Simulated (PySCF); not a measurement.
Ga(H)(Cl)2(OH2) (Cl2GaH3O), SMILES O.[Cl][GaH][Cl] (of its parts, which are bonded in the computed structure), neutral, multiplicity 1. Coordinates come from a PBE-D3(BJ)/def2-SVP optimisation. The structure was generated by enumeration; whether it is a known compound was not checked.

The numbers are results of PySCF with PBE-D3(BJ)/def2-SVP, not measurements.

Harmonic wavenumbers (cm⁻¹): 102, 121, 152, 301, 311, 379, 393, 516, 570, 629, 679, 1566, 1994, 3553, 3639. Rotational constants (GHz): 3.674, 1.758, 1.544; symmetry number 1.

**Question.** Work out the zero-point energy and the ideal-gas rigid-rotor harmonic-oscillator thermochemistry at 298.15 K and 1 atm.

**Answer.** ZPE = ½ Σ hcν = ½ × 14903 cm⁻¹ = 89.14 kJ/mol. H − E(el) = 110.08 kJ/mol. Entropy in J/(mol K): translation 172.01, rotation 116.60, vibration 66.22, total 354.83. G − E(el) = 4.29 kJ/mol. Cp = 101.59 J/(mol K). Modes under 150 cm⁻¹ make the vibrational entropy uncertain.
